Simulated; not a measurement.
```yaml
crystal:
  periodic: [false, false, false]
  atoms:
    - {symbol: C, position_ang: [-5.173321, 0.735361, -1.316392]}
    - {symbol: S, position_ang: [-3.385955, 0.615935, -1.545592]}
    - {symbol: O, position_ang: [-2.980610, 1.763264, -2.400075]}
    - {symbol: O, position_ang: [-2.865568, 0.823221, -0.069285]}
    - {symbol: O, position_ang: [-3.078106, -0.758612, -2.018462]}
    - {symbol: H, position_ang: [-5.634405, 0.627397, -2.315382]}
    - {symbol: H, position_ang: [-5.496000, -0.080730, -0.645044]}
    - {symbol: H, position_ang: [-5.403911, 1.725603, -0.883801]}
    - {symbol: C, position_ang: [0.930129, 2.650258, -1.392218]}
    - {symbol: C, position_ang: [2.271707, 2.342425, -1.108122]}
    - {symbol: C, position_ang: [2.597742, 1.214715, -0.347331]}
    - {symbol: C, position_ang: [1.585240, 0.366239, 0.154531]}
    - {symbol: C, position_ang: [0.256422, 0.731688, -0.151352]}
    - {symbol: C, position_ang: [-0.110378, 1.838431, -0.908465]}
    - {symbol: I, position_ang: [-1.170693, -0.638337, 0.667601]}
    - {symbol: C, position_ang: [0.657303, -1.569669, 1.333967]}
    - {symbol: C, position_ang: [0.727205, -2.749055, 2.080975]}
    - {symbol: C, position_ang: [1.990349, -3.235312, 2.454818]}
    - {symbol: C, position_ang: [3.153529, -2.538482, 2.080029]}
    - {symbol: C, position_ang: [3.068352, -1.358736, 1.331997]}
    - {symbol: C, position_ang: [1.808940, -0.851688, 0.943833]}
    - {symbol: H, position_ang: [0.675497, 3.529127, -2.002981]}
    - {symbol: H, position_ang: [3.075521, 2.987879, -1.492481]}
    - {symbol: H, position_ang: [3.651553, 0.978139, -0.138861]}
    - {symbol: H, position_ang: [-1.162123, 2.059172, -1.148695]}
    - {symbol: H, position_ang: [-0.183496, -3.294418, 2.373746]}
    - {symbol: H, position_ang: [2.066637, -4.163243, 3.041389]}
    - {symbol: H, position_ang: [4.140661, -2.923906, 2.375716]}
    - {symbol: H, position_ang: [3.987770, -0.826646, 1.045937]}
basis:
  gaussian: {orbitals: STO-3G}
total_charge: 1
magnetization: {spin_polarized: true, initial_magnetization: 1}
hamiltonian: {xc: {name: wPBEh}}
scf: {omitted_lower_state_checks: [starts]}
```

```sh
$ dft run in.yaml --threads 2 --pin off --events-out ev --progress --plain --max-ram 20480MiB --backend cuda --devices 0, --max-vram 18GiB
```

Shortened log:

```
Functional definition: wPBEh
1714 factors; integrals over basis functions are off by at most 3.8e-5 eV
171 factors; integrals over basis functions are off by at most 1.9e-7 eV
mean field evaluation 1: about -216675.7787 eV, gradient 4.3e1 eV
mean field evaluation 2: about -216039.4743 eV, gradient 1.6e2 eV
mean field evaluation 4: about -216684.0991 eV, gradient 2.3e1 eV
mean field evaluation 8: about -216691.3186 eV, gradient 6.8e0 eV
mean field evaluation 16: about -216691.8914 eV, gradient 1.6e0 eV
mean field evaluation 32: about -216691.7717 eV, gradient 1.5e-2 eV
mean field -216691.77175075 eV, -7963.2757328816 hartree, gradient 3.6e-6 eV, S^2 0.764668; 0 other end points of the search recorded, 0 dependent functions left out
reference -216691.77179515 eV, -7963.2757345136 hartree; 91, 90 occupied and 36, 37 virtual orbitals, 1714 factors
Total energy: -216691.77179515 eV, -7963.2757345136 hartree
Checks for a lower state left out: starts
```

Hardware: 2 threads of AMD EPYC 7R13 on a shared host and a share (18 GiB) of an NVIDIA H100 80GB HBM3. Wall time 15 s.
